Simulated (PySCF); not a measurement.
## What settings do to a single point of La(CN)3

The sound run of La(CN)3 (singlet) uses PySCF 2.14.0, RKS BP86, La lcecp-1-SVP with ECP46, C def2-SVP, N def2-SVP; non-relativistic Hamiltonian with scalar-relativistic core potentials where named; density fitting; no spin-orbit coupling, grid (50, 194), threshold 1e-8 Eh and 55 cycles, at the relaxed geometry:

```xyz
7

La    0.0000    0.0000   -0.3825
C     2.4089    0.0000    0.1802
N     3.5788    0.0000    0.3486
C    -1.2045    2.0862    0.1802
N    -1.7894    3.0993    0.3486
C    -1.2045   -2.0862    0.1802
N    -1.7894   -3.0993    0.3486
```

There La1 has a Mulliken charge of 1.28 e and the dipole about the centre of mass is 4.88 D. Each run below changes one thing and starts from free metal ions and neutral atoms unless it says otherwise; with 55 cycles, smearing, a level shift and second-order steps follow where DIIS fails, and their cycles count. Energy shifts count from the sound run. On f atoms grids over 110 angular points are at least (60, 302).

```tsv
change	outcome	cycles	energy shift (eV)	largest force component (eV/Å)	charge on La1 (e)	dipole about the centre of mass (D)
cycle limit 8	not converged	8	–	–	–	–
threshold 0.0001	converged	6	0.0029	0.01	1.29	4.93
start from a density of up to 30 smeared cycles (not counted)	converged	8	0.0000	0.01	1.28	4.88
grid (10, 14)	converged	182	-4.57	9.61	1.27	4.14
```

How does the run with this change end: all coordinates × 0.94?

outcome converged, cycles 10, energy shift (eV) 1.35, largest force component (eV/Å) 9.62, charge on La1 (e) 1.11, dipole about the centre of mass (D) 4.44.

Unsound on purpose, so not properties of the compound: grid (10, 14).

Forces carry noise of the integration grid, about 0.01 to 0.03 eV/Å.

Timing: 7 timed runs behind this (inputs of 7 atoms; 1 unconverged or failed) lasted 1.7 to 43 s of wall time each (median 3.8 s), on 2 threads of AMD EPYC 9R45 (Zen 5). The hosts were shared with other jobs, which can slow a run.
